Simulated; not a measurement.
silver atom (Ag), doublet (core potentials on Ag).

The input:
Input:
```yaml
crystal:
  periodic: [false, false, false]
  atoms:
    - {symbol: Ag, position_ang: [0.00000000, 0.00000000, 0.00000000]}
basis:
  gaussian:
    orbitals: def2-TZVP
hamiltonian:
  xc: pbe0
magnetization: {spin_polarized: true, initial_magnetization: 1}
```

Q: Estimate the number of basis functions that PBE0/def2-TZVP returns for this input.

A: 40

Q: What total energy does PBE0/def2-TZVP give?

A: -146.966501 Ha

Q: What <S^2> does PBE0/def2-TZVP give?

A: 0.751
